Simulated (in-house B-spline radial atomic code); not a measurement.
## Ionising Ac4+ with different functionals

Computed with a B-spline radial code for spherical atoms: scalar-relativistic (spin-free X2C) Hamiltonian, Fermi nucleus of rms radius 5.66974 fm, spin-polarised at highest spin, spherical fractional occupations for the functionals, and exact exchange of hybrids averaged over the configuration. The ionisation energy is the difference of two self-consistent energies, [Xe] 4f14 5d10 6s2 6p5 → [Xe] 4f14 5d10 6s2 6p4, without Breit or QED terms; ε is the level of the shell that loses the electron (its least bound occupied spin orbital). There is no spin-orbit coupling in this Hamiltonian.

```tsv
method	rung	ΔSCF (eV)	-ε(6p) (eV)
PBE0	global hybrid	57.77	53.73
B3LYP	global hybrid	57.85	53.45
TPSSh	global hybrid	57.73	52.84
BHandHLYP	global hybrid	57.68	55.08
r2SCAN0	global hybrid	57.81	53.90
B97-1	global hybrid	57.70	53.40
HSE06	range-separated hybrid	57.74	53.26
wB97X	range-separated hybrid	?	?
CAM-B3LYP	range-separated hybrid	?	?
LC-wPBE	range-separated hybrid	57.80	56.72
```

(1) What does wB97X give?

(2) What does CAM-B3LYP give?

(3) Among the functionals, which spreads more, the ΔSCF values or the orbital energies?

(4) How do they compare with the NIST value?

Results:

(1) ΔSCF 57.64 eV, and -ε(6p) = 56.11 eV.

(2) ΔSCF 57.86 eV, and -ε(6p) = 55.23 eV.

(3) The orbital energies: ΔSCF values span about 0.22 eV and the orbital energies 3.88 eV; here energy differences depend much less on the functional than eigenvalues do.

(4) NIST lists 55 eV ± 1.9 (tabulated theory, ground level to ground level). Errors run from +2.64 to +2.86 eV; all lie within about twice that uncertainty, so the table can't rank the methods.

Time and hardware: 10 timed runs behind this took 1.2 to 8.2 s of wall time each (median 1.5 s), on one thread (processor not recorded).
